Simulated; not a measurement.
All-electron atom: the einsteinium ion Es20+ in [Xe] 4f14 5d10 6s1 (the NIST ground configuration).

Calculated with a radial shooting solver on a logarithmic mesh with Libxc functionals: scalar-relativistic Kohn-Sham, LB94 model potential, spin-polarised, spherical densities, finite nucleus; open shells are filled with parallel spins first (spin-orbit coupling, left out, can overturn this in heavy ions); Fermi nuclear charge, rms radius 5.85 fm (estimated from 0.836 A^(1/3) + 0.57 fm).

Energy parts (eV):
kinetic: 1116620.13
electron-nucleus: -2319782.28
Hartree: 301187.24
(The LB94 potential has no energy functional, so no total or exchange-correlation energy is given.)

Orbitals (lengths in bohr, moments of r in powers of bohr):
orbital  occ.  eigenvalue (eV)      <r>
1s up       1        -139863.8  0.01218
1s down     1        -139863.6  0.01218
2s up       1        -27311.53  0.05107
2s down     1        -27311.41  0.05107
2p up       3        -22149.08  0.04865
2p down     3        -22148.99  0.04865
3s up       1        -7405.075   0.1320
3s down     1        -7404.982   0.1320
3p up       3        -5996.308   0.1379
3p down     3        -5996.232   0.1379
3d up       5        -4907.475   0.1260
3d down     5        -4907.402   0.1260
4s up       1        -2297.577   0.2837
4s down     1        -2297.488   0.2837
4p up       3        -1839.193   0.3085
4p down     3        -1839.128   0.3085
4d up       5        -1424.535   0.3183
4d down     5        -1424.470   0.3183
4f up       7        -1003.821   0.3071
4f down     7        -1003.750   0.3071
5s up       1        -860.3572   0.5659
5s down     1        -860.3202   0.5663
5p down     3        -707.1617   0.6337
5p up       3        -706.9572   0.6330
5d down     5        -558.0782   0.7055
5d up       5        -557.5899   0.7044
6s down     0        -435.3769    1.033
6s up       1        -434.3030    1.034
6p down     0        -376.5476    1.146
6p up       0        -375.6467    1.147
7s down     0        -266.7904    1.646
7s up       0        -266.2076    1.647

The highest occupied level is 6s up at -434.30 eV. The configuration is held as typed, so some empty levels lie below it. For comparison, the ionisation energy in NIST's Atomic Spectra Database is 421 eV (theoretical). In exact Kohn-Sham theory the highest level is minus the ionisation energy, but local and semilocal functionals leave it too shallow, through self-interaction and a potential that decays too fast; potentials with the right tail come closer. Summed over all electrons, <r^2> = 14.09 bohr^2, which gives a Langevin (diamagnetic) susceptibility term of -11.2 x 10^-6 cm^3/mol. The electron density at the nucleus is 1.258e+07 e/bohr^3 (large components only).

Time and hardware: the run behind this took 0.38 s (wall time) on one thread (processor not recorded).
